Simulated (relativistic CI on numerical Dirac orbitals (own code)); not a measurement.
# One change at a time: At15+

Base calculation: Dirac-Coulomb-Breit CI, separate exchange-only KLI orbitals for each configuration, a model potential for QED, unscaled Slater integrals.

Configurations in the expansion (outside the closed core [Kr] 4d10 4f14): 5s²5p⁶5d², 5s²5p⁶5d5f, 5s²5p⁵5d³, 5s²5p⁶5d6s, 5s²5p⁶5f², 5s²5p⁶5d6p, 5s²5p⁶5d5g, 5s²5p⁶6s², 5s5p⁶5d³, 5s²5p⁵5d²5f, 5s²5p⁶5f6s, 5s²5p⁶6s6p, 5s²5p⁶5d6d, 5s²5p⁶5f6p, 5s²5p⁶6p². Double excitations out of closed p, d and f shells are left out; levels of such configurations are missing from the list, as are those of other unlisted configurations, and high levels can miss mixing partners. Some configurations lack a partner that the ground configuration has and come out too high, among them 5s²5p⁵5d²5f.

Variants: (1) only the first 3 configurations. Shifts of the energy above 5s²5p⁶5d² ³F2, in cm⁻¹, for the lowest level and the first level of each name with at least 55 % of one term (blank where a level changes its place among those of its configuration and J or its character, or is not in the variant):

```
         Level    Base    Δ(1)
 5s²5p⁶5d² ³F2       0       0
 5s²5p⁶5d² ³P0   30458    +770
 5s²5p⁶5d² ³F3   39379     -46
 5s²5p⁶5d² ³P1   59307   +1158
 5s²5p⁶5d² ¹S0  144092   -1957
5s²5p⁶5d6s ³D1  595297        
5s²5p⁶5d6s ³D2  598529        
5s²5p⁵5d³ ⁵D°0  619766  -14108
5s²5p⁶5d6s ³D3  640015        
5s²5p⁶5d6s ¹D2  646914        
5s²5p⁵5d³ ³P°0  668589  -14108
5s²5p⁵5d³ ³P°1  710115  -14107
5s²5p⁵5d³ ³I°7  715386  -14108
```

At this charge transitions that keep the count of f electrons are usually good to a few per cent. Terms inside the open d or f shell come out 10 to 20 % too wide with unscaled integrals. Levels and lines within the n = 5 or 6 shells can be off by up to 10 % or somewhat more, and those that change n by about 2 %, since core polarisation is missing. Levels that differ in their count of f electrons can be misplaced by several ten thousand cm⁻¹, since the correlation energy of f electrons is missing or only estimated; rates across such gaps can be off by orders of magnitude.

Ionisation energy from one configuration of each of the two ions, the ground ones as tabulated or assumed: base 311.224 eV. The NIST ASD value (theoretical) is 311 ± 3 eV.

LS names give the leading component of a level, which can be under half, so a name can repeat, a term be missing and a line seem to break the LS rules.

Of two timed runs behind this, the shorter took 0.58 s of wall time and the longer 2.6 s, on one thread of Arm Neoverse N1. The hosts were shared, so the times are rough.
